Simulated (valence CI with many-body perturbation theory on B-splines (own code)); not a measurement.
## Bk64+: key properties

Computed by relativistic CI+MBPT: five valence electrons over a frozen Dirac-Fock core [Ar] 3d10, radial functions for each j: 9 s, 9 p, 8 d, 6 f, 3 g, 1 h, with the one-electron correlation potential Σ1 (screened to all orders), the two-electron term Σ2, the three-electron term Σ3, Breit, model QED; selected single and double excitations, second order for the rest (own B-spline code, finite nucleus).

The last digits are not significant, and no measured levels were compared; by estimate large intervals hold to a few tenths of a per cent, small ones and those within an open d or f shell to about a per cent. Among the levels kept, up to 520 cm⁻¹ of a level comes from second order outside the variational space, and about a tenth of that is noise between levels of different J, which matters for small intervals.

Levels are named by their leading jj configuration (3d3/2^4 stands for four electrons in 3d with j = 3/2), which in mixed levels can hold well under half, so a name can repeat and another be missing.

Rates and lifetimes use the calculated energies. Strong lines usually hold to 10 to 20 %, long lifetimes can be off by a factor of two.

Problem. What is the ground level?

Solution. (4s^2 4p1/2^2 4p3/2) J=3/2, composition 49 % 4s2 4p3 2P° + 27 % 4s2 4p3 2D° + 24 % 4s2 4p3 4S°, g = 1.335.

Problem. Where does the other parity begin?

Solution. At (4s^2 4p1/2^2 4d3/2) J=3/2, 239.2 eV.

Problem. What are the static dipole polarisabilities of the lowest levels?

Solution. (4s^2 4p1/2^2 4p3/2) J=3/2 0.00739 (tensor 0.00036) bohr³, of which the core gives 0.000539.

Problem. Among levels below 1012.3 eV, which E1 lines absorb most strongly from the ground level?

Solution. to (4s^2 4p1/2 4p3/2 4d3/2) J=5/2 at 1.843 nm, f = 0.834; to (4s^2 4p1/2 4p3/2 4d3/2) J=3/2 at 1.834 nm, f = 0.789; to (4s 4p1/2^2 4p3/2^2) J=3/2 at 2.085 nm, f = 0.334.

Problem. How well does LS coupling describe the low levels?

Solution. Among the lowest 20 levels the leading LS term, summed over configurations, holds 55 % on average. For single configurations the figures are 54 % in LS and 98 % in jj coupling. Terms mix most in the J = 5/2 level at 333.2 eV, where the leading one holds 35 %.

Time and hardware: the calculation behind this needed 4.3 min (wall time) on one thread of Arm Neoverse V1. The host was shared with other jobs, which can slow a run.
